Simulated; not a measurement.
`FC[SiH2][SiH2]F` + H₂ → `FC[SiH3]` + `F[SiH3]` at 700 K and 1 bar (hydrogenolysis of the Si–Si bond).

Calculated with an electronic-structure code (gas phase, PBE0-D4/def2-TZVP geometries, no zero-point term in ΔE). CCSD(T)/CBS is the MP2 limit (def2-TZVPP, def2-QZVPP) plus CCSD(T) − MP2 in def2-TZVPP, frozen cores. This one scheme is used for every species. Each species was taken in one conformer, which may not be the lowest.

```
          species  CCSD(T)/CBS energy (Eh)  H − E (kJ/mol)  S (J/(mol·K))
`FC[SiH2][SiH2]F`               -819.44343           261.8          503.4
               H₂                 -1.17544            46.8          155.3
       `FC[SiH3]`               -429.90570           197.7          370.6
        `F[SiH3]`               -390.72345           108.4          291.4
```

H − E and S are ideal-gas, rigid-rotor, harmonic terms from PBE0-D4/def2-TZVP, for one conformer and one mirror image of each species. For small species the MP2-based limit differs from directly extrapolated CCSD(T) by up to some mEh (0.8 for H₂); such offsets cancel only in part. 1 Eh = 2625.50 kJ/mol, R = 8.31446 J/(mol·K).

**Question.** By hand: ΔE, ΔH, ΔS and ΔG.

**Answer.** ΔE = (-429.90570) + (-390.72345) − (-819.44343) − (-1.17544) = -0.01028 Eh = -27.0 kJ/mol. Δ(H − E) = 197.7 + 108.4 − 261.8 − 46.8 = -2.5, so ΔH = -29.5 kJ/mol. ΔS = 370.6 + 291.4 − 503.4 − 155.3 = 3.3 J/(mol·K). ΔG = -29.5 − 700 × (3.3)/1000 = -31.8 kJ/mol.

**Question.** By hand: the equilibrium constant, and the temperature at which ΔG would vanish if ΔH and ΔS stayed fixed.

**Answer.** log₁₀ K = −ΔG/(RT ln 10) = 2.4. ΔH and −TΔS have one sign here, so there is no such temperature.

The number of gas molecules stays the same, so ΔS is small and ΔH decides. A doubt of 5 kJ/mol in ΔE shifts log₁₀ K by 0.4 here. Other conformers and mirror images would add mixing entropy, several J/(mol·K) or more a flexible species. Modes under 60 cm⁻¹, often nearly free rotors, make the harmonic entropy too high. These are equilibria of isolated gas molecules and say nothing of rates. Largest T1 diagnostic: 0.012 (customary marks: 0.02 for closed shells, 0.045 for open ones).

ΔS is within the doubt of such terms, so its sign, and with it that verdict, could turn.

Wall-clock times of runs on species here (2 to 11 atoms): PBE0-D4/def2-TZVPP single point (4 runs), 0.05 to 5.5 s each on 2 to 4 threads; CCSD(T)/def2-QZVPP single point (2 runs), 0.15 to 13 s each on 2 threads; PBE0-D4/def2-TZVP relaxation (4 runs), 0.15 to 61 s each on 2 to 4 threads; CCSD(T)/def2-TZVPP single point (4 runs), 0.1 s to 4.9 min each on 2 to 4 threads; MP2/def2-QZVPP single point (2 runs), 10 to 35 s each on 2 to 4 threads; PBE0-D4/def2-TZVP vibrational analysis (4 runs), 0.15 s to 3.8 min each on 2 to 4 threads. They ran on Arm Neoverse N1 or Arm Neoverse V2 (where recorded). Some hosts were shared, and the program was a development build.
